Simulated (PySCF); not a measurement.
PySCF input (MN15/def2-TZVPD):

```python
from pyscf import gto, scf, dft

mol = gto.M(
    atom='''
    Se   -0.21568477    0.07062466    0.20484246
    H    -1.33018741    0.14921132   -0.80206186
    O     1.08293369   -0.31880620   -0.77032271
    ''',
    basis='def2-tzvpd',
    charge=0,
    spin=1,
    verbose=4,
)

mf = dft.UKS(mol, xc='mn15').density_fit(auxbasis='def2-universal-jkfit')
mf.grids.level = 4
mf.conv_tol = 1e-9
mf.max_cycle = 100
mf.max_memory = 1500
mf.kernel()
if not mf.converged:
    mf = mf.newton()
    mf.kernel(mf.make_rdm1())
for _ in range(2):
    mo, _, stable, _ = mf.stability(return_status=True)
    if stable:
        break
    mf.kernel(mf.make_rdm1(mo, mf.mo_occ))
mf.analyze()
```

Output:

```
PySCF version 2.14.0

[INPUT] verbose = 4
[INPUT] num. atoms = 3
[INPUT] num. electrons = 43
[INPUT] charge = 0
[INPUT] spin (= nelec alpha-beta = 2S) = 1
[INPUT] symmetry False subgroup None
[INPUT] Mole.unit = angstrom
[INPUT] Symbol           X                Y                Z      unit          X                Y                Z       unit  Magmom
[INPUT]  1 Se    -0.215684770000   0.070624660000   0.204842460000 AA   -0.407585144540   0.133461265041   0.387096148082 Bohr   0.0
[INPUT]  2 H     -1.330187410000   0.149211320000  -0.802061860000 AA   -2.513689899245   0.281968529485  -1.515677250359 Bohr   0.0
[INPUT]  3 O      1.082933690000  -0.318806200000  -0.770322710000 AA    2.046448085165  -0.602456404813  -1.455698949433 Bohr   0.0

nuclear repulsion = 99.872119566757
number of shells = 38
number of NR pGTOs = 178
number of NR cGTOs = 106
basis = def2-tzvpd
ecp = {}

******** <class 'pyscf.df.df_jk.DFUKS'> ********
method = DFUKS
initial guess = minao
damping factor = 0
level_shift factor = 0
DIIS = <class 'pyscf.scf.diis.CDIIS'>
diis_start_cycle = 1
diis_space = 8
diis_damp = 0
SCF conv_tol = 1e-09
SCF conv_tol_grad = None
SCF max_cycles = 100
direct_scf = False
number electrons alpha = 22  beta = 21
XC library pyscf.dft.libxc version 7.1.2
    S. Lehtola, C. Steigemann, M. J. T. Oliveira, and M. A. L. Marques,  SoftwareX 7, 1–5 (2018)
XC functionals = mn15
    H. S. Yu, X. He, S. L. Li, and D. G. Truhlar,  Chem. Sci. 7, 5032–5051 (2016)
    H. S. Yu, X. He, S. L. Li, and D. G. Truhlar,  Chem. Sci. 7, 5032–5051 (2016)
radial grids:
    Treutler-Ahlrichs [JCP 102, 346 (1995); DOI:10.1063/1.469408] (M4) radial grids

becke partition: Becke, JCP 88, 2547 (1988); DOI:10.1063/1.454033
pruning grids: <function nwchem_prune>
grids dens level: 4
symmetrized grids: False
atomic radii adjust function: <function treutler_atomic_radii_adjust>
small_rho_cutoff = 0
Set gradient conv threshold to 3.16228e-05
tot grids = 74160
******** <class 'pyscf.df.df.DF'> ********
auxbasis = def2-universal-jkfit
init E= -2476.72159158872
  alpha nocc = 22  HOMO = -0.231617604036074  LUMO = -0.0579624886767292
  beta  nocc = 21  HOMO = -0.338472716815893  LUMO = -0.231617604036082

WARN: HOMO -0.231617604036074 >= LUMO -0.231617604036082

cycle= 1 E= -2477.37481600699  delta_E= -0.653  |g|= 0.793  |ddm|= 1.25
[...]
  beta  nocc = 21  HOMO = -0.331164983383694  LUMO = -0.109948388391615
  HOMO = -0.294824374889  LUMO = -0.109948388392  gap/eV = 5.03073
Extra cycle  E= -2477.59430017759  delta_E= -1.03e-10  |g|= 5.9e-06  |ddm|= 1.58e-05
converged SCF energy = -2477.59430017759  <S^2> = 0.75635796  2S+1 = 2.0063479
uhf_internal: lowest eigs of H = [0.12154945 0.23179873 0.29204194]
<class 'pyscf.df.df_jk.DFUKS'> wavefunction is stable in the internal stability analysis
**** SCF Summaries ****
Total Energy =                       -2477.594300177590867
Nuclear Repulsion Energy =              99.872119566756979
One-electron Energy =                -3643.530009842031632
Two-electron Energy =                 1066.063590097683573
Two-electron Coulomb Energy =         1162.258716419122948
DFT Exchange-Correlation Energy =      -96.195126321439460
HOMO-LUMO gap [eV] =                     5.030731834415322
**** MO energy ****
                             alpha | beta                alpha | beta
MO #1   energy= -451.242102819122  | -451.241582885504  occ= 1 | 1
MO #2   energy= -56.9851258885194  | -56.9829763051272  occ= 1 | 1
MO #3   energy= -51.8436512510033  | -51.8429664386991  occ= 1 | 1
MO #4   energy= -51.8414272164796  | -51.8407679872091  occ= 1 | 1
MO #5   energy= -51.8407445396615  | -51.8399580060241  occ= 1 | 1
MO #6   energy= -18.8488797103326  | -18.838771116355   occ= 1 | 1
MO #7   energy= -7.53487664717861  | -7.53480705863353  occ= 1 | 1
MO #8   energy= -5.73579115868144  | -5.73576916599225  occ= 1 | 1
MO #9   energy= -5.72982311143334  | -5.72978000404205  occ= 1 | 1
MO #10  energy= -5.7297175770904   | -5.72787423583358  occ= 1 | 1
MO #11  energy= -2.24957844000374  | -2.24909947362891  occ= 1 | 1
MO #12  energy= -2.24834104096206  | -2.24814276720277  occ= 1 | 1
MO #13  energy= -2.2466702038244   | -2.24565103327742  occ= 1 | 1
MO #14  energy= -2.24217228995398  | -2.24092370195227  occ= 1 | 1
MO #15  energy= -2.24187298195113  | -2.24083094935857  occ= 1 | 1
MO #16  energy= -1.04245453439422  | -1.0167227891877   occ= 1 | 1
MO #17  energy= -0.732764315642669 | -0.707527823975823 occ= 1 | 1
MO #18  energy= -0.492372041470296 | -0.482486456036412 occ= 1 | 1
MO #19  energy= -0.450474178709081 | -0.425943817959528 occ= 1 | 1
MO #20  energy= -0.442425250210779 | -0.376651814340789 occ= 1 | 1
MO #21  energy= -0.34690793156026  | -0.331164983383694 occ= 1 | 1
MO #22  energy= -0.294824374889245 | -0.109948388391615 occ= 1 | 0
MO #23  energy= -0.00932380418693746 | -0.00375380061009419 occ= 0 | 0
MO #24  energy= 0.0133275822722567 | 0.0183195129408604 occ= 0 | 0
MO #25  energy= 0.0628201501543632 | 0.0638062661717695 occ= 0 | 0
MO #26  energy= 0.0653375182514576 | 0.0704693824616728 occ= 0 | 0
MO #27  energy= 0.0682399549255002 | 0.0801173440541927 occ= 0 | 0
MO #28  energy= 0.0892535509137479 | 0.090711565401921  occ= 0 | 0
MO #29  energy= 0.121369468820392  | 0.132883422918738  occ= 0 | 0
MO #30  energy= 0.140505830936117  | 0.146394554072335  occ= 0 | 0
MO #31  energy= 0.161346391505908  | 0.161366735516233  occ= 0 | 0
MO #32  energy= 0.165911725738944  | 0.173907075416738  occ= 0 | 0
MO #33  energy= 0.187193919110245  | 0.187150480681768  occ= 0 | 0
MO #34  energy= 0.1967456441117    | 0.212930914962839  occ= 0 | 0
MO #35  energy= 0.216659703230893  | 0.219441729054029  occ= 0 | 0
MO #36  energy= 0.238217765610359  | 0.239156034618565  occ= 0 | 0
MO #37  energy= 0.254854743921611  | 0.255803412707483  occ= 0 | 0
MO #38  energy= 0.267950789478966  | 0.27116766190399   occ= 0 | 0
MO #39  energy= 0.285241951787112  | 0.289824857888075  occ= 0 | 0
MO #40  energy= 0.31383273954463   | 0.314710885591823  occ= 0 | 0
MO #41  energy= 0.343664929245221  | 0.36529899852607   occ= 0 | 0
MO #42  energy= 0.368571623860318  | 0.377910322579228  occ= 0 | 0
MO #43  energy= 0.391313864709592  | 0.403171153054228  occ= 0 | 0
MO #44  energy= 0.405065115988647  | 0.409359718731027  occ= 0 | 0
MO #45  energy= 0.425422196578866  | 0.433971584535253  occ= 0 | 0
MO #46  energy= 0.446395460673211  | 0.449937488505178  occ= 0 | 0
MO #47  energy= 0.44979439201604   | 0.471986993090152  occ= 0 | 0
MO #48  energy= 0.479624455210265  | 0.491624851029834  occ= 0 | 0
MO #49  energy= 0.511908384661875  | 0.513906681446397  occ= 0 | 0
MO #50  energy= 0.567516201394526  | 0.573846616458648  occ= 0 | 0
MO #51  energy= 0.578252218423911  | 0.59755817089795   occ= 0 | 0
MO #52  energy= 0.593523394770939  | 0.597941677626202  occ= 0 | 0
MO #53  energy= 0.641972342990685  | 0.64706304177976   occ= 0 | 0
MO #54  energy= 0.661151854884659  | 0.667578850748776  occ= 0 | 0
MO #55  energy= 0.754511400143485  | 0.781479618794266  occ= 0 | 0
MO #56  energy= 0.783998469050262  | 0.791600999200027  occ= 0 | 0
MO #57  energy= 0.868793186597371  | 0.876174477154571  occ= 0 | 0
MO #58  energy= 0.895648463293264  | 0.903086216142009  occ= 0 | 0
MO #59  energy= 1.03175794077158   | 1.04336719106519   occ= 0 | 0
MO #60  energy= 1.1808432462594    | 1.20115070453792   occ= 0 | 0
MO #61  energy= 1.2077408618997    | 1.20515172987366   occ= 0 | 0
MO #62  energy= 1.21213713677731   | 1.23711973266836   occ= 0 | 0
MO #63  energy= 1.23098036660683   | 1.2499858277689    occ= 0 | 0
MO #64  energy= 1.24527633015228   | 1.26747871296691   occ= 0 | 0
MO #65  energy= 1.24692319089259   | 1.27720784510387   occ= 0 | 0
MO #66  energy= 1.30778962332589   | 1.32068725446469   occ= 0 | 0
MO #67  energy= 1.30891645903201   | 1.33945648155851   occ= 0 | 0
MO #68  energy= 1.38546068168213   | 1.41547187911394   occ= 0 | 0
MO #69  energy= 1.38857167231662   | 1.44428197387543   occ= 0 | 0
MO #70  energy= 1.50011122522161   | 1.50124779450562   occ= 0 | 0
MO #71  energy= 1.5075416380453    | 1.54534246295144   occ= 0 | 0
MO #72  energy= 1.53090891284578   | 1.55209131960843   occ= 0 | 0
MO #73  energy= 1.59942981909391   | 1.60728647255099   occ= 0 | 0
MO #74  energy= 1.76320574013211   | 1.78770997752942   occ= 0 | 0
MO #75  energy= 1.7636239040613    | 1.78859991443191   occ= 0 | 0
MO #76  energy= 1.86720906324119   | 1.88077573698231   occ= 0 | 0
MO #77  energy= 1.96982122364582   | 1.96676584551058   occ= 0 | 0
MO #78  energy= 1.98335085964504   | 1.98911779084941   occ= 0 | 0
MO #79  energy= 2.07852560613129   | 2.08172750137541   occ= 0 | 0
MO #80  energy= 2.08198450058948   | 2.10855263938716   occ= 0 | 0
MO #81  energy= 2.37585550512835   | 2.37213019718769   occ= 0 | 0
MO #82  energy= 2.43870603580481   | 2.44138412142961   occ= 0 | 0
MO #83  energy= 2.70164271741177   | 2.7413220726375    occ= 0 | 0
MO #84  energy= 2.74389722718596   | 2.77677404620648   occ= 0 | 0
MO #85  energy= 2.79042165772591   | 2.78787498118364   occ= 0 | 0
MO #86  energy= 3.08102306011006   | 3.10249669434297   occ= 0 | 0
MO #87  energy= 3.38602362842052   | 3.43128279368442   occ= 0 | 0
MO #88  energy= 3.42171256250928   | 3.4554721766287    occ= 0 | 0
MO #89  energy= 3.45774571365644   | 3.47640863297888   occ= 0 | 0
MO #90  energy= 3.47730555870991   | 3.51356515245808   occ= 0 | 0
MO #91  energy= 3.51847712625199   | 3.53080066953627   occ= 0 | 0
MO #92  energy= 3.86770056443186   | 3.87635599854895   occ= 0 | 0
MO #93  energy= 5.03569424667265   | 5.06955002490559   occ= 0 | 0
MO #94  energy= 5.03661409138618   | 5.0709682760175    occ= 0 | 0
MO #95  energy= 5.05975219902339   | 5.0710269134261    occ= 0 | 0
MO #96  energy= 5.06486177613721   | 5.08334220170568   occ= 0 | 0
MO #97  energy= 5.2354955656201    | 5.24808953283728   occ= 0 | 0
MO #98  energy= 5.25634469984951   | 5.25333605950722   occ= 0 | 0
MO #99  energy= 5.30284920362255   | 5.28087820376843   occ= 0 | 0
MO #100 energy= 6.21781939913012   | 6.25811083885711   occ= 0 | 0
MO #101 energy= 6.2337790900313    | 6.28408749819525   occ= 0 | 0
MO #102 energy= 6.36264529753868   | 6.40807226083013   occ= 0 | 0
MO #103 energy= 6.42575630746017   | 6.40964336516702   occ= 0 | 0
MO #104 energy= 6.51459301265077   | 6.52024621713512   occ= 0 | 0
[...]
```

It need not be the lowest isomer of its formula.
